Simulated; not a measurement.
The numbers below are computed, except where a source is named.
Minus the highest occupied eigenvalue as an estimate of the ionisation energy, Tb20+ to Tb39+. The LB94 potential has the -1/r tail that LDA and GGA lack but no energy functional. Level of theory: non-relativistic Kohn-Sham, LB94 model potential, spin-polarised, spherical densities, point nucleus; open shells are filled with parallel spins first (spin-orbit coupling, left out, can overturn this in heavy ions); relativity is left out, which matters for an element this heavy (a radial shooting solver on a logarithmic mesh with Libxc functionals).

| species | configuration | HOMO | -e(HOMO) (eV) | <r> (bohr) | IE, NIST (eV) | kind |
|---|---|---|---|---|---|---|
| Tb20+ | [Kr] 4d9 | 4d down | 656.20 | 0.562 | 651 | theory |
| Tb21+ | [Kr] 4d8 | 4d down | 695.45 | 0.556 | 690 | theory |
| Tb22+ | [Kr] 4d7 | 4d down | 735.34 | 0.550 | 732 | theory |
| Tb23+ | [Kr] 4d6 | 4d down | 775.86 | 0.544 | 772 | theory |
| Tb24+ | [Kr] 4d5 | 4d up | 822.95 | 0.539 | 816 | theory |
| Tb25+ | [Kr] 4d4 | 4d up | 864.89 | 0.533 | 866 | theory |
| Tb26+ | [Kr] 4d3 | 4d up | 907.45 | 0.528 | 909 | theory |
| Tb27+ | [Kr] 4d2 | 4d up | 950.61 | 0.522 | 954 | theory |
| Tb28+ | [Kr] 4d1 | 4d up | 994.38 | 0.517 | 997 | theory |
| Tb29+ | [Kr] | 4p | 1158.1 | 0.518 | 1165 | theory |
| Tb30+ | [Ar] 3d10 4s2 4p5 | 4p down | 1202.4 | 0.513 | 1208 | theory |
| Tb31+ | [Ar] 3d10 4s2 4p4 | 4p down | 1247.3 | 0.509 | 1256 | theory |
| Tb32+ | [Ar] 3d10 4s2 4p3 | 4p up | 1296.8 | 0.507 | 1301 | theory |
| Tb33+ | [Ar] 3d10 4s2 4p2 | 4p up | 1342.6 | 0.503 | 1393 | theory |
| Tb34+ | [Ar] 3d10 4s2 4p1 | 4p up | 1388.8 | 0.498 | 1443 | theory |
| Tb35+ | [Ar] 3d10 4s2 | 4s | 1503.0 | 0.497 | 1559 | theory |
| Tb36+ | [Ar] 3d10 4s1 | 4s up | 1551.2 | 0.493 | 1610 | semi-emp. |
| Tb37+ | [Ar] 3d10 | 3d | 2748.5 | 0.211 | 2750 | theory |
| Tb38+ | [Ar] 3d9 | 3d down | 2853.5 | 0.209 | 2852 | theory |
| Tb39+ | [Ar] 3d8 | 3d down | 2959.8 | 0.207 | 2961 | theory |

Reference values: NIST Atomic Spectra Database (exp. = measured, semi-emp. = semi-empirical, theory = theoretical value adopted there). Relativity is left out here, which matters for elements this heavy. Open shells are spherical and high-spin; term and fine-structure splittings are not resolved. For the highly charged ions the gap to NIST does not measure LB94 alone. Relativity, which these runs lack, binds the s electron of Tb36+ more strongly by about 32 eV (Dirac minus Schroedinger energy of a one-electron ion with the same level; inner penetration adds to it), while NIST minus -e(HOMO) is 59.217 eV. Steps in the NIST column where removal passes from j = l + 1/2 to j = l - 1/2 have no counterpart in these runs.

Time and hardware: 20 timed runs behind this took 0.07 to 0.12 s of wall time each (median 0.1 s), on one thread (processor not recorded).
